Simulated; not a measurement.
The francium ion Fr+, configuration [Rn]. Calculated with a radial shooting solver on a logarithmic mesh with Libxc functionals: Dirac Kohn-Sham, PBEsol, spin-unpolarised, spherical densities, finite nucleus; Fermi nuclear charge, rms radius 5.6951 fm.

X-ray form factor f0, the Fourier transform of the density (f0(0) = 86):

| sin(theta)/lambda (1/angstrom) | f0 (electrons) |
|---|---|
| 0.05 | 84.834 |
| 0.1 | 81.720 |
| 0.15 | 77.529 |
| 0.2 | 73.081 |
| 0.25 | 68.851 |
| 0.3 | 64.988 |
| 0.4 | 58.236 |
| 0.5 | 52.402 |
| 0.6 | 47.298 |
| 0.8 | 39.084 |
| 1 | 32.883 |
| 1.25 | 26.819 |
| 1.5 | 22.137 |
| 2 | 16.397 |

Run time: the run behind this took 0.17 s on one thread of Arm Neoverse V2. The host was shared, so the time is rough.
